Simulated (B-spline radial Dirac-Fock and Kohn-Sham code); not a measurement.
# Cm: L2-M23M23 lines in intermediate coupling

System: neutral curium, configuration [Rn] 5f7 6d3 (not the ground configuration).

Model: multi-electron Dirac-Fock with separately optimised hole states, Breit and Lamb-shift corrections added in first order. Program: a B-spline atomic structure program. The two-hole levels come from diagonalising the Coulomb interaction among the jj configurations; intensities are independent-particle Coulomb rates. Kinetic energies are from the vacuum level. The model has no electron correlation. Open outer shells are spectators and are not coupled to the holes.

```
kinetic energy (eV)  J  leading jj holes (weight)  leading LS term (weight)
            11643.7  0                M2M2 (1.00)                ³P0 (0.66)
            12758.1  2                M2M3 (1.00)                ¹D2 (0.67)
            12771.0  1                M2M3 (1.00)                ³P1 (1.00)
            13845.7  0                M3M3 (1.00)                ¹S0 (0.66)
            13871.6  2                M3M3 (1.00)                ³P2 (0.67)
```

The intensity is shared as follows: 12758.1 eV 47.7 %, 11643.7 eV 29.2 %, 12771.0 eV 22.1 %, 13845.7 eV 0.6 %, 13871.6 eV 0.4 %.

The strongest line, by its leading LS label ¹D2, lies at 12758.1 eV. The mean weight of the leading component is 1.00 in jj and 0.73 in LS coupling, so jj labels describe these levels better.

Values without a named source are computed, but for edge energies of neutral atoms, which are taken from tables.
